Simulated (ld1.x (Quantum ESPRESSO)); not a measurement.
# thallium: TM pseudisation with PBE, scalar-relativistic reference atom.

- Element: Tl (Z = 81)
- Generator: ld1.x (Quantum ESPRESSO) 7.5
- Type: norm-conserving Troullier–Martins (Kleinman–Bylander form)
- Functional: PBE
- Relativity: scalar-relativistic
- Frozen core: [Xe] 4f14
- Valence charge: 13
- Reference configuration: 5d10 6s1 6p0 (charge +2)
- Partial waves: 6s (bound): rc 1.90 bohr; 6p (bound, empty): rc 2.15 bohr; 5d (bound): rc 2.10 bohr
- Local potential: the d channel
- Core correction: a·sin(br)/r model core inside 1.92 bohr

All-electron outer shells of the reference configuration (PBE, scalar-relativistic, ld1.x):

| shell | level (eV) | outermost node (bohr) | outermost maximum (bohr) |
| --- | --- | --- | --- |
| 5p | -94.00 | 0.50 | 0.91 |
| 5d | -33.16 | 0.53 | 1.11 |
| 6s | -25.37 | 1.04 | 2.00 |
| 6p | -16.03 | 1.22 | 2.54 |

Task: Does the generator finish with these settings?

Result: Yes, a potential is produced and its reference levels are reproduced.

Task: Estimate the cutoffs (Ry, on a coarse ladder) from which the occupation-weighted sum of valence levels, in a spherical-Bessel basis at the reference potential, stays within 10 and 1 mRy of its value at 400 Ry.

Result: 50 Ry and 70 Ry.

Task: What does a ghost test show?

Result: Ghost states, extra bound levels that the all-electron valence spectrum of the same l lacks: s at -92.2 eV, p at -27.2 eV. A true bound ghost makes a file unfit for plane-wave use.

Task: Which valence shell sets the plane-wave cutoff?

Result: 5d: its level needs 50 Ry to come within 1 mRy, against 30 Ry for 6s.

Task: Tests: 5d10 6s2 6p1; 5d10 6s2 6p0; 5d10 6s0 6p0; 5d10 6s1 6p1; 5d10 6s2 6p1.3; 5d9 6s2 6p2; 5d10 6s0 6p3. Which has the largest error in its energy relative to the reference configuration, and how large is it?

Result: 5d9 6s2 6p2, with -138 meV (all-electron minus pseudo) on -11.23 eV.

Timing: the calculation behind this took 1.8 s of wall time on one thread (processor not recorded).
